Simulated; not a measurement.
Reactions of F$_{2}$H$_{3}$NSi, SMILES `N[SiH](F)F`.

Calculated with an electronic-structure code (gas phase, PBE0-D4/def2-TZVP geometries, no zero-point term in ΔE). CCSD(T)/CBS is the MP2 limit (def2-TZVPP, def2-QZVPP) plus CCSD(T) − MP2 in def2-TZVPP, frozen cores. This one scheme is used for every species. Double bonds are as drawn, so ΔE can hold a change between cis and trans. DFT in def2-TZVPP. Elements past krypton have def2 core potentials. For Sn outer-core shells are correlated without core-valence functions, which leaves a few kJ/mol of doubt a bond. Each species was taken in one conformer, which may not be the lowest.

```
                                                             reaction  ωB97X-V (eV)  HF/CBS(def2) (eV)  PBE0-D4 (eV)  r2SCAN-D4 (eV)  CCSD(T)/CBS(def2) (eV)
             `N[SiH](F)F` + `[OH][SnH3]` → `N[SiH](F)[O][SnH3]` + H–F          0.19               0.27          0.16            0.20                    0.12
`N[SiH](F)F` + `CN[SiH](N)[SiH3]` → `CN[Si](N)(F)F` + `N[SiH2][SiH3]`         -0.23              -0.27         -0.22           -0.22                   -0.20
                  `N[SiH](F)F` + `B/C=C/B` → `B/C=C\[SiH](N)F` + `BF`          0.27               0.48          0.25            0.31                    0.32
                  `N[SiH](F)F` + `F[SiH3]` → `N[SiH](F)[SiH2]F` + H–F          1.80               2.20          1.63            1.82                    1.81
  `N[SiH](F)F` + `C[SiH2]N[SiH2]F` → `F[SiH2]N[SiH](F)F` + `C[SiH2]N`          0.09               0.07          0.09            0.09                    0.09
```

Largest T1 diagnostic: 0.014, for `[OH][SnH3]`.

Wall times of runs on species here (2 to 15 atoms): PBE0-D4/def2-TZVPP single point (15 runs), 0.15 to 7.5 s each on 2 to 4 threads, plus one NVIDIA H100 GPU for one of the runs; PBE0-D4/def2-TZVP vibrational analysis (8 runs), 1.2 s to 2.6 min each on 2 to 4 threads. They ran on AMD EPYC 7R13 or Arm Neoverse V1 (where recorded). Some hosts and some GPUs were shared, so the times are rough. The program was a development build.
